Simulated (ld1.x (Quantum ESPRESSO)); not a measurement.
# Building the TM potential for plutonium (Pu) (LDA (PZ), scalar-relativistic).

ld1.x (Quantum ESPRESSO) 7.5 was run on this input:

```
&input
   title='Pu', zed=94., rel=1, dft='PZ', iswitch=3,
   config='[Rn] 5f5 6d1 7s2 7p0',
   nld=4, rlderiv=3.15, eminld=-6.0, emaxld=5.0, deld=0.02
 /
 &inputp
   pseudotype=2, tm=.true., lloc=1,
   nlcc=.true., rcore=0.65,
   file_pseudopw='Pu.UPF', file_wfcaegen='ae.wfc', file_wfcncgen='nc.wfc', file_beta='beta', file_chi='chi'
 /
4
6S  1  0   2.00   0.00  2.15  2.15  0.0
6D  3  2   1.00   0.00  2.90  2.90  0.0
5F  4  3   5.00   0.00  1.35  1.35  0.0
6P  2  1   6.00   0.00  2.05  2.05  0.0
 &test
   configts(1)='5f5 6s2 6p6 6d1 7s2 7p0'
 /
```

Command:

```bash
ld1.x < Pu.in > Pu.out
```

Resulting log (shortened: banner, matrices, multipoles, cross overlaps and the repeated all-electron block are left out):

```
Program LD1 v.7.5
     --------------------------- All-electron run ----------------------------

     Pu
     scalar relativistic calculation

     atomic number is 94.00
     dft =PZ   lsd =0 sic =0 latt =0  beta=0.20 tr2=1.0E-14
     Exchange-correlation= PZ
                           (   1   1   0   0   0   0   0)
     mesh =1293 r(mesh) = 100.15362 a.u. xmin = -7.00 dx = 0.01250
     1 Ry =  13.60569312 eV, c = 137.03599908

     n l     nl                  e(Ry)          e(Ha)          e(eV)
     1 0     1S 1( 2.00)     -8990.6668     -4495.3334   -122324.2532
     2 0     2S 1( 2.00)     -1695.1666      -847.5833    -23063.9160
     2 1     2P 1( 6.00)     -1396.7896      -698.3948    -19004.2906
     3 0     3S 1( 2.00)      -431.1084      -215.5542     -5865.5286
     3 1     3P 1( 6.00)      -348.7889      -174.3945     -4745.5149
     4 0     4S 1( 2.00)      -111.3298       -55.6649     -1514.7189
     4 1     4P 1( 6.00)       -84.4789       -42.2395     -1149.3941
     3 2     3D 1(10.00)      -279.9625      -139.9812     -3809.0838
     5 0     5S 1( 2.00)       -25.1357       -12.5678      -341.9885
     5 1     5P 1( 6.00)       -16.7116        -8.3558      -227.3723
     4 2     4D 1(10.00)       -58.3689       -29.1845      -794.1496
     6 0     6S 1( 2.00)        -3.8388        -1.9194       -52.2289
     5 2     5D 1(10.00)        -8.1003        -4.0502      -110.2106
     4 3     4F 1(14.00)       -30.9715       -15.4857      -421.3884
     6 1     6P 1( 6.00)        -1.8245        -0.9123       -24.8237
     5 3     5F 1( 5.00)        -0.3884        -0.1942        -5.2847
     6 2     6D 1( 1.00)        -0.1727        -0.0863        -2.3496
     7 0     7S 1( 2.00)        -0.3348        -0.1674        -4.5546
     7 1     7P 1( 0.00)        -0.0883        -0.0441        -1.2011

     final scf error:  8.5E-15 reached in  26 iterations

     Etot =  -59112.781937 Ry,  -29556.390968 Ha, -804270.370675 eV

     Ekin =   70270.043956 Ry,   35135.021978 Ha,  956072.653807 eV
     Encl = -150348.997726 Ry,  -75174.498863 Ha,-2045602.324404 eV
     Eh   =   21918.543916 Ry,   10959.271958 Ha,  298216.982230 eV
     Exc  =    -952.372084 Ry,    -476.186042 Ha,  -12957.682308 eV

     normalization and overlap integrals

     s(1S/1S) =  1.000000  <r> =   0.0132  <r2> =    0.0002  r(max) =   0.0078
     s(2S/2S) =  1.000000  <r> =   0.0554  <r2> =    0.0037  r(max) =   0.0465
     s(2P/2P) =  1.000000  <r> =   0.0520  <r2> =    0.0033  r(max) =   0.0400
     s(3S/3S) =  1.000000  <r> =   0.1431  <r2> =    0.0235  r(max) =   0.1329
     s(3P/3P) =  1.000000  <r> =   0.1480  <r2> =    0.0254  r(max) =   0.1362
     s(4S/4S) =  1.000000  <r> =   0.3093  <r2> =    0.1079  r(max) =   0.2957
     s(4P/4P) =  1.000000  <r> =   0.3343  <r2> =    0.1268  r(max) =   0.3148
     s(3D/3D) =  1.000000  <r> =   0.1347  <r2> =    0.0212  r(max) =   0.1115
     s(5S/5S) =  1.000000  <r> =   0.6383  <r2> =    0.4554  r(max) =   0.6106
     s(5P/5P) =  1.000000  <r> =   0.7202  <r2> =    0.5821  r(max) =   0.6748
     s(4D/4D) =  1.000000  <r> =   0.3464  <r2> =    0.1380  r(max) =   0.3188
     s(6S/6S) =  1.000000  <r> =   1.4016  <r2> =    2.1951  r(max) =   1.2766
     s(5D/5D) =  1.000000  <r> =   0.8413  <r2> =    0.8037  r(max) =   0.7647
     s(4F/4F) =  1.000000  <r> =   0.3405  <r2> =    0.1354  r(max) =   0.2744
     s(6P/6P) =  1.000000  <r> =   1.7461  <r2> =    3.4373  r(max) =   1.5399
     s(5F/5F) =  1.000000  <r> =   1.3418  <r2> =    2.2509  r(max) =   0.9819
     s(6D/6D) =  1.000000  <r> =   3.2008  <r2> =   12.3899  r(max) =   2.3261
     s(7S/7S) =  1.000000  <r> =   3.9030  <r2> =   17.2443  r(max) =   3.3425
     s(7P/7P) =  1.000000  <r> =   5.8886  <r2> =   39.8380  r(max) =   4.8632

     ------------------------ End of All-electron run ------------------------

     --------------------- Generating NC pseudopotential ---------------------

      Generating local pot.: lloc=1, matching radius rcloc =   2.0500

      Computing core charge for nlcc:

       r > 0.66 : true rho core
       r < 0.66 : rho core = a sin(br)/r    a=  70.31  b=   3.33

      Integrated core pseudo-charge :  28.09

      Wfc   6S  rcut= 2.131  Using Troullier-Martins method

      Wfc   6D  rcut= 2.877  Using Troullier-Martins method

      Wfc   5F  rcut= 1.359  Using Troullier-Martins method

     ------------------- End of pseudopotential generation -------------------

     Computing logarithmic derivative in   3.15969

       Warning: n=3, l=1 expected 1 nodes, found 0
       Setting wfc to zero for this iteration
       (This warning will only be printed once per wavefunction)

     Computing logarithmic derivative in   3.15969
     Computing the partial wave expansion
     R is outside the sphere for l=    0 j= 0.00
       no projector for channel:   1
     R is outside the sphere for l=    2 j= 0.00
     R is outside the sphere for l=    3 j= 0.00

     ---------------------- Testing the pseudopotential ----------------------

     Pu
     scalar relativistic calculation

     atomic number is 94.00   valence charge is 16.00
     dft =PZ   lsd =0 sic =0 latt =0  beta=0.20 tr2=1.0E-14
     mesh =1293 r(mesh) = 100.15362 xmin = -7.00 dx = 0.01250

     n l     nl             e AE (Ry)        e PS (Ry)    De AE-PS (Ry)
     4 3     5F   1( 5.00)       -0.38842       -0.38838       -0.00004
     1 0     6S   1( 2.00)       -3.83876       -3.83876       -0.00000
     2 1     6P   1( 6.00)       -1.82451       -1.82451        0.00001
     3 2     6D   1( 1.00)       -0.17269       -0.17269       -0.00000
     2 0     7S   1( 2.00)       -0.33476       -0.37147        0.03672  !
     3 1     7P   1( 0.00)       -0.08828       -0.08828        0.00000

     eps = 1.8E-15  iter = 15

     Etot =  -59112.781937 Ry,  -29556.390968 Ha, -804270.370675 eV
     Etotps =  -219.917291 Ry,    -109.958645 Ha,   -2992.127173 eV

     Ekin =      81.553995 Ry,      40.776997 Ha,    1109.598628 eV
     Encl =    -279.685029 Ry,    -139.842514 Ha,   -3805.308669 eV
     Ehrt =     126.671922 Ry,      63.335961 Ha,    1723.459304 eV
     Ecxc =     -97.917590 Ry,     -48.958795 Ha,   -1332.236678 eV
     (Ecc =     -74.628372 Ry,     -37.314186 Ha,   -1015.370730 eV)
     Epseu=     -50.540590 Ry,     -25.270295 Ha,    -687.639757 eV

     ---------------------- End of pseudopotential test ----------------------
```

The potential misses its own reference levels by up to 0.5 eV. ld1.x takes every shell without a wave as core, so the model core holds the 7s electrons as well and exchange and correlation see them twice. This cancels in the reference configuration, but the file is broken for other ones, and its errors say nothing about a proper core correction.

Generation and configuration tests took about 5.5 s on one core of a shared server CPU.
